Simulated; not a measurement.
Dynamic dipole polarisability and lines of the promethium ion Pm25+, [Kr]. All-electron calculation, scalar-relativistic Kohn-Sham, exchange-only LDA, spin-unpolarised, spherical densities, finite nucleus; Fermi nuclear charge, rms radius of each element as measured or else 0.836 A^(1/3) + 0.57 fm. Program: a radial shooting solver on a logarithmic mesh with Libxc functionals. Time-dependent linear response with the Hartree and adiabatic exchange-only LDA kernel, continuum included through the Sternheimer equations, no spin-orbit coupling, so fine structure and intercombination lines are absent. Lines are the poles of the dipole polarisability below minus the highest occupied eigenvalue, found on a grid refined at the orbital gaps; the lowest seven at most are given, and weak or close lines can be missed. The first line takes the name of the lowest orbital gap if no other gap lies below it; otherwise a line is named after a gap within 0.6 % of it, if that gap stands alone.

| photon energy (eV) | alpha (bohr^3) |
|---|---|
| 0 | 0.1340 |
| 44.624 | 0.1457 |
| 133.87 | 0.6058 |
| 223.12 | -0.07780 |
| 312.37 | -0.005507 |
| 401.62 | -0.01036 |
| 490.87 | 0.4059 |
| 580.12 | -0.004994 |
| 669.37 | -0.08040 |
| 758.61 | -0.002225 |
| 847.86 | 0.002333 |

Lines (eV, oscillator strength): 149.77 (8.279 nm, 4p-4d), f = 3.59; 363.69 (3.409 nm, 4p-5s), f = 0.620; 457.52 (2.710 nm, 4p-5d), f = 0.715; 491.44 (2.523 nm, 4s-5p), f = 0.323; 563.36 (2.201 nm, 4p-6s), f = 0.134; 612.13 (2.025 nm, 4p-6d), f = 0.317; 669.13 (1.853 nm, unassigned), f = 0.0447. Higher lines, where found, are left out when the end of the mesh affects them. Those listed give 94 % of the static polarisability (sum of f/w^2). Orbital energy gaps for comparison: 4p-4d 122.66 eV; 4p-5s 362.71 eV; 4p-5d 456.09 eV; 4s-5p 490.20 eV; 4p-6s 562.91 eV.

Time and hardware: the run behind this took 5.4 s of wall time on one thread (processor not recorded).
